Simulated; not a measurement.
## Ligand exchange: AgBr + C3H4F2 → AgF + C3H4BrF

Species: AgBr (silver bromide), singlet; C3H4F2 `F/C=C\CF`, singlet; AgF, singlet; C3H4BrF `FC/C=C\Br`, singlet. The partners trade Br for F: Ag–Br and C–F bonds give way to Ag–F and C–Br.

Shapes, held fixed at every level: PBE0-D4/def2-TZVP. Flexible molecules stand in one conformer, not always the lowest. Programs: an electronic-structure code. Electronic energies: no zero-point or thermal term.

```json
{"level": "PBE-D4/def2-TZVPP", "kind": "GGA", "ΔE (kJ/mol)": "+121.1", "less CCSD(T)/def2-TZVPP": "-7.3"}
{"level": "r2SCAN-D4/def2-TZVPP", "kind": "meta-GGA", "ΔE (kJ/mol)": "+130.7", "less CCSD(T)/def2-TZVPP": "+2.3"}
{"level": "B3LYP-D4/def2-TZVPP", "kind": "global hybrid", "ΔE (kJ/mol)": "+129.0", "less CCSD(T)/def2-TZVPP": "+0.6"}
{"level": "PBE0-D4/def2-TZVPP", "kind": "global hybrid", "ΔE (kJ/mol)": "+136.2", "less CCSD(T)/def2-TZVPP": "+7.8"}
{"level": "MP2/def2-TZVPP", "kind": "perturbation theory", "ΔE (kJ/mol)": "+124.0", "less CCSD(T)/def2-TZVPP": "-4.4"}
{"level": "CCSD/def2-TZVPP", "kind": "coupled cluster or CI", "ΔE (kJ/mol)": "+132.7", "less CCSD(T)/def2-TZVPP": "+4.3"}
{"level": "CCSD(T)/def2-TZVPP", "kind": "coupled cluster or CI", "ΔE (kJ/mol)": "+128.4", "less CCSD(T)/def2-TZVPP": "0.0"}
```

The highest level, CCSD(T)/def2-TZVPP, gives ΔE = +128.4 kJ/mol; the levels span +121.1 to +136.2. The column of differences is taken from that level and isn't an error. No measured value is set beside it here. For atoms past krypton def2 sets carry core potentials with scalar relativity. Relativity is left out for Br unless named. Correlated rows may include outer-core shells of Ag, Br, which these sets cover unevenly.

Cost: 23 timed runs behind this (inputs of 2 to 9 atoms) needed 0.6 s to 3.1 min of wall time each (median 3.6 s), on 2 to 4 threads of Arm Neoverse V2 (where recorded). For example: PBE-D4/def2-TZVPP single point (4 runs), 0.6 to 3.6 s each; CCSD(T)/def2-TZVPP single point (4 runs), 2.6 s to 3.1 min each. The times give a sense of scale, and aren't a controlled comparison. Some hosts were shared with other jobs. The program was a development build.
